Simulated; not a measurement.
Reaction (atomization): `[CH2]1[Se][SiH2][SnH2]1` → C• + 6 H• + Se• + Si• + Sn•

Gas-phase electronic energies from the program, PBE0-D4/def2-TZVP geometries. CBS: MP2 limit from def2 TZ/QZ plus the TZ coupled-cluster correction, frozen cores. This one scheme is used for every species, atoms too. DFT in def2-TZVPP. No spin–orbit coupling; open shells (•) take unrestricted orbitals. Spin–orbit coupling would lower the free atoms: a little for C, Si; clearly for Se; strongly for Sn. def2 core potentials past Kr. Bonds to Se, Sn are less sure, by a few kJ/mol each and by 10 to 20 or more in all where they break to atoms, as the def2 sets lack core-valence functions. Scalar relativity is left out up to krypton.

| level | ΔE (kJ/mol) |
| --- | --- |
| B97M-V | 2978.6 |
| BHLYP-D4 | 2878.4 |
| B2PLYP | 2888.7 |
| PBE0 | 2915.6 |

Problem. What does CCSD(T)/CBS give? (An estimate is asked.)

Solution. Computed: +2977.9 kJ/mol. The listed levels differ from it by 0.7, -99.5, -89.2, -62.3 kJ/mol.

Largest T1 diagnostic among the species: 0.012.

From PBE to PBE0 (25 % exact exchange), in def2-TZVPP and without D4, ΔE moves by −20.8 kJ/mol: exact exchange takes away binding that semilocal exchange gives to molecules. The D4 term adds +48.6 kJ/mol with B3LYP and +25.2 kJ/mol with PBE0; it sums over pairs of atoms, weighted by their polarisabilities, and B3LYP, whose exchange is more repulsive, gets the larger term.

B3LYP here is the variant with VWN-RPA as its local correlation; programs differ in this.

For atomizations the MP2-based limit and the directly extrapolated one differ by several kJ/mol either way, and by 10 to 25 for some Ge, Se and Sn compounds, so smaller differences from it don't rank the levels.

Wall-clock times of runs on species here (10 atoms): PBE0-D4/def2-TZVPP single point, 5.5 s; BHLYP-D4/def2-TZVPP single point, 6 s; B97M-V/def2-TZVPP single point, 12 s; PBE0-D4/def2-TZVP relaxation, 53 s; CCSD(T)/def2-TZVPP single point, 3.6 min; PBE0-D4/def2-TZVP vibrational analysis, 4.5 min. They ran on 4 threads of Intel Xeon Platinum 8259CL. The hosts were shared with other jobs. The program was a development build.
